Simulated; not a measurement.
Reactions of ClFH3NOSi (`N[Si](O)(F)Cl`).

Computed with an electronic-structure code on PBE0-D4/def2-TZVP structures; ΔE is electronic, products minus reactants. CCSD(T)/CBS is the MP2 limit (def2-TZVPP, def2-QZVPP) plus CCSD(T) − MP2 in def2-TZVPP, frozen cores. This one scheme is used for every species. DFT in def2-TZVPP. def2 core potentials past Kr. For Hf, Mo, Se, V outer-core shells are correlated without core-valence functions, which leaves a few kJ/mol of doubt a bond. Scalar relativity is left out up to krypton. One conformer a species, not always the lowest.

| reaction | HF/CBS(def2) (kJ/mol) | r2SCAN-D4 (kJ/mol) | ωB97X-V (kJ/mol) | CCSD(T)/CBS(def2) (kJ/mol) |
| --- | --- | --- | --- | --- |
| `N[Si](O)(F)Cl` + `[NH2][V](=[O])([Cl])[Cl]` → `N[Si](O)(Cl)Cl` + `[NH2][V](=[O])([F])[Cl]` | 58 | 47 | 41 | 58 |
| `N[Si](O)(F)Cl` + BH₃ → `B[Si](O)(F)Cl` + NH₃ | 104 | 86 | 87 | 88 |
| `N[Si](O)(F)Cl` + `CO[SiH2][SiH3]` → `N[SiH](O)Cl` + `CO[SiH](F)[SiH3]` | 5 | 6 | 4 | 4 |
| `N[Si](O)(F)Cl` + `[O]=[Mo](=[O])([OH])[OH]` → `N[Si](O)(O)F` + `[O]=[Mo](=[O])([OH])[Cl]` | -51 | -43 | -39 | -51 |
| `N[Si](O)(F)Cl` + `[SiH3]B1CN1` → `N[Si](F)([SiH3])Cl` + `OB1CN1` | 28 | 20 | 20 | 27 |
| `N[Si](O)(F)Cl` + `[OH][Hf]([OH])([F])[Cl]` → `N[Si](F)(F)Cl` + `[OH][Hf]([OH])([OH])[Cl]` | 12 | 18 | 18 | 13 |
| `N[Si](O)(F)Cl` + `BB(F)OC` → `B[Si](O)(F)Cl` + `COB(N)F` | -37 | -36 | -34 | -32 |
| `N[Si](O)(F)Cl` + `FB(Cl)[SeH]` → `O[Si](F)(Cl)Cl` + `NB(F)[SeH]` | -56 | -51 | -52 | -50 |

Largest T1 diagnostic: 0.032, for `[NH2][V](=[O])([Cl])[Cl]`, so its coupled-cluster energy is less sure.

Wall times of runs on species here (4 to 12 atoms): PBE0-D4/def2-TZVPP single point (24 runs), 0.45 to 11 s each; PBE0-D4/def2-TZVP vibrational analysis (21 runs), 3.5 s to 4.2 min each. They ran on 2 to 4 threads of various AMD EPYC, Arm Neoverse and Intel Xeon processors (where recorded). Some hosts were shared with other jobs. The program was a development build.
